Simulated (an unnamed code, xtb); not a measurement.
One start, two levels: SbCl2 (intended: SMILES [Cl][Sb][Cl]), bond Sb1-Cl3 stretched by 0.5 A.

```xyz
3

Sb     0.2444     1.1633    -0.0005
Cl    -0.8388    -0.0571    -1.7147
Cl     0.5945    -1.1061     1.7152
```
Charge 0, spin multiplicity 2.

With GFN2-xTB (xtb) the first stationary point (minimum) lies 72.6 kJ/mol below the start; the intended bonds are there; point group C2v.

Task: What does B3LYP (VWN5)/def2-TZVP with def2 ECPs, unrestricted in the unnamed code give from the same start?

Result: The same connectivity: the first stationary point (minimum) lies 80.8 kJ/mol below the start; the intended bonds are there; point group C2v.
Bond lengths (Å): Sb1–Cl2 2.366, Sb1–Cl3 2.366; angles (°): Cl2–Sb1–Cl3 99.5. Spin–orbit coupling is left out, which matters for heavy atoms.
GFN2-xTB: This xTB method has no spin polarisation; the multiplicity only sets the occupations.
B3LYP (VWN5): <S²> = 0.75. Bonds are judged by distance (1.2 times the sum of covalent radii, 1.32 for bridging hydrogen, 1.5 where pieces are held stiffly; atoms across a flat four-ring of two O, N, S or halogen bridges, and doubly bridged s-block atoms, are not joined).
